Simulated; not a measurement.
The rutherfordium ion Rf2+, 102 electrons, occupied as [Rn] 5f14 7s2.

Calculated with a radial shooting solver on a logarithmic mesh with Libxc functionals: Dirac Kohn-Sham, LDA (Slater exchange, Perdew-Wang correlation), spin-unpolarised, spherical densities, finite nucleus; Fermi nuclear charge, rms radius 5.95 fm (estimated from 0.836 A^(1/3) + 0.57 fm).

Energy parts (hartree):
| part | energy |
|---|---|
| total | -38693.6725 |
| kinetic | 51307.3936 |
| electron-nucleus | -103494.2437 |
| Hartree | 14079.5642 |
| exchange-correlation | -586.3867 |

Orbitals (lengths in bohr, moments of r in powers of bohr):
| orbital | occ. | eigenvalue (hartree) | <r^4> | <r^2> | <1/r> | <r> |
|---|---|---|---|---|---|---|
| 1s1/2 | 2 | -5770.695 | 9.915e-08 | 0.0001816 | 155.6 | 0.01125 |
| 2s1/2 | 2 | -1132.752 | 0.00001252 | 0.002616 | 40.65 | 0.04628 |
| 2p1/2 | 2 | -1099.667 | 6.801e-06 | 0.001737 | 40.85 | 0.03663 |
| 2p3/2 | 4 | -835.6609 | 0.00001647 | 0.002888 | 26.31 | 0.04864 |
| 3s1/2 | 2 | -297.2025 | 0.0004461 | 0.01707 | 14.52 | 0.1215 |
| 3p1/2 | 2 | -281.4457 | 0.0003668 | 0.01507 | 14.48 | 0.1130 |
| 3p3/2 | 4 | -218.7111 | 0.0006952 | 0.02106 | 10.61 | 0.1345 |
| 3d3/2 | 4 | -193.8630 | 0.0004256 | 0.01555 | 10.51 | 0.1151 |
| 3d5/2 | 6 | -182.1990 | 0.0005052 | 0.01710 | 9.847 | 0.1211 |
| 4s1/2 | 2 | -81.43017 | 0.008565 | 0.07737 | 6.220 | 0.2614 |
| 4p1/2 | 2 | -73.94802 | 0.008408 | 0.07577 | 6.126 | 0.2576 |
| 4p3/2 | 4 | -56.61217 | 0.01473 | 0.1009 | 4.798 | 0.2979 |
| 4d3/2 | 4 | -44.82163 | 0.01441 | 0.09721 | 4.631 | 0.2905 |
| 4d5/2 | 6 | -41.82126 | 0.01663 | 0.1047 | 4.394 | 0.3018 |
| 4f5/2 | 6 | -26.27272 | 0.01471 | 0.09263 | 4.168 | 0.2827 |
| 4f7/2 | 8 | -25.41992 | 0.01573 | 0.09599 | 4.079 | 0.2880 |
| 5s1/2 | 2 | -19.81922 | 0.1335 | 0.3094 | 2.850 | 0.5257 |
| 5p1/2 | 2 | -16.62976 | 0.1509 | 0.3262 | 2.742 | 0.5385 |
| 5p3/2 | 4 | -11.95507 | 0.2690 | 0.4351 | 2.225 | 0.6223 |
| 5d3/2 | 4 | -7.29163 | 0.3956 | 0.5146 | 2.009 | 0.6730 |
| 5d5/2 | 6 | -6.60945 | 0.4665 | 0.5580 | 1.910 | 0.7009 |
| 5f5/2 | 6 | -1.38813 | 2.059 | 1.027 | 1.431 | 0.9252 |
| 5f7/2 | 8 | -1.27770 | 2.383 | 1.095 | 1.387 | 0.9540 |
| 6s1/2 | 2 | -3.51748 | 3.042 | 1.457 | 1.193 | 1.142 |
| 6p1/2 | 2 | -2.51930 | 4.611 | 1.766 | 1.073 | 1.254 |
| 6p3/2 | 4 | -1.75219 | 9.995 | 2.585 | 0.8531 | 1.516 |
| 6d3/2 | 0 | -0.71407 | 47.57 | 5.357 | 0.5880 | 2.158 |
| 6d5/2 | 0 | -0.66411 | 59.12 | 5.986 | 0.5527 | 2.282 |
| 7s1/2 | 2 | -0.75797 | 112.1 | 8.841 | 0.4494 | 2.818 |
| 7p1/2 | 0 | -0.55178 | 213.3 | 12.14 | 0.3811 | 3.299 |
| 7p3/2 | 0 | -0.45252 | 385.3 | 16.42 | 0.3258 | 3.841 |

The highest occupied level is 7s1/2 at -20.625 eV. The density falls to 0.001 e/bohr^3 at r = 4.24 bohr.

Timing: the calculation behind this took 0.24 s (wall time) on one thread (processor not recorded).
